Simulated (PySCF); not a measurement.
How the method moves the HOMO and LUMO of `CB(C)CO`

C3H9BO.
Cartesian coordinates in Å at the PBE0-D3(BJ)/def2-SVP level; atoms count from 1:
```xyz
14
C3H9BO angstrom
C     -1.2744   -1.1539   -0.1474
B     -0.2492   -0.0281    0.2468
C     -0.6947    1.4522    0.4893
C      1.2654   -0.4185    0.4225
O      2.0908    0.6680    0.7563
H     -1.7246   -0.8971   -1.1234
H     -2.1200   -1.1625    0.5624
H     -0.8621   -2.1721   -0.2158
H     -1.7272    1.6914    0.1976
H     -0.5856    1.6455    1.5735
H      0.0120    2.1543    0.0178
H      1.5781   -0.9234   -0.5204
H      1.2926   -1.2290    1.1879
H      2.9982    0.3581    0.8225
```

Basis pcSseg-1 throughout (PySCF), one geometry. Geometry: PBE0-D3(BJ)/def2-SVP, one conformer, isolated molecule.

Question: How do the orbital energies, the gap and the dipole change with the method?

Answer: 
| method | kind | HOMO (eV) | LUMO (eV) | gap (eV) | μ (D) | SCF cycles |
| --- | --- | --- | --- | --- | --- | --- |
| BLYP | GGA | -5.88 | -1.01 | 4.87 | 1.41 | 14 |
| OPBE | GGA | -5.95 | -1.01 | 4.95 | 1.39 | 13 |
| PBE | GGA | -5.97 | -1.16 | 4.81 | 1.41 | 14 |
| B97-D | GGA | -6.04 | -0.97 | 5.07 | 1.42 | 13 |
| LDA | LDA | -6.09 | -1.37 | 4.72 | 1.48 | 13 |
| BP86 | GGA | -6.10 | -1.22 | 4.88 | 1.42 | 14 |
| KT2 | GGA | -6.16 | -1.21 | 4.95 | 1.36 | 13 |
| KT3 | GGA | -6.17 | -1.13 | 5.05 | 1.34 | 14 |
| B97-2 | global hybrid | -7.43 | -0.15 | 7.28 | 1.48 | 12 |
| B3LYP | global hybrid | -7.43 | -0.38 | 7.05 | 1.48 | 12 |
| PBE0 | global hybrid | -7.70 | -0.16 | 7.55 | 1.49 | 12 |
| mPW1PW91 | global hybrid | -7.76 | -0.16 | 7.59 | 1.50 | 12 |
| CAM-B3LYP | range-separated hybrid | -9.18 | 0.99 | 10.17 | 1.52 | 12 |
| BHandHLYP | global hybrid | -9.36 | 0.95 | 10.31 | 1.56 | 12 |
| wB97X-D | range-separated hybrid | -9.68 | 1.74 | 11.42 | 1.52 | 13 |
| LC-wPBE | range-separated hybrid | -10.54 | 2.18 | 12.73 | 1.56 | 12 |
| HF | Hartree–Fock | -11.66 | 3.63 | 15.29 | 1.66 | 9 |

The HOMO spans 5.78 eV, from BLYP down to HF, and the gap runs from 4.72 eV (LDA) to 15.29 eV (HF). Over the methods BLYP (0 %), OPBE (0 %), PBE (0 %), B97-D (0 %), LDA (0 %), BP86 (0 %), KT2 (0 %), KT3 (0 %), B97-2 (21 %), B3LYP (20 %), PBE0 (25 %), mPW1PW91 (25 %), BHandHLYP (50 %), HF (100 %), a straight line through the gap against the share of exact exchange rises by 1.05 eV for each 10 % (correlation coefficient 0.999). The dipole ranges from 1.34 D (KT3) to 1.66 D (HF). This basis has no diffuse functions.

Time and hardware: 17 timed runs behind this (inputs of 14 atoms) took 3.8 to 21 s of wall time each (median 14 s), on one thread of Arm Neoverse V1. Among them: HF/pcSseg-1 NMR shielding, 3.8 s; LDA/pcSseg-1 NMR shielding, 11 s; PBE0/pcSseg-1 NMR shielding, 12 s; KT2/pcSseg-1 NMR shielding, 14 s; KT3/pcSseg-1 NMR shielding, 14 s; LC-wPBE/pcSseg-1 NMR shielding, 21 s. Each time covers all that its run computed. The hosts were shared, so the times are rough.
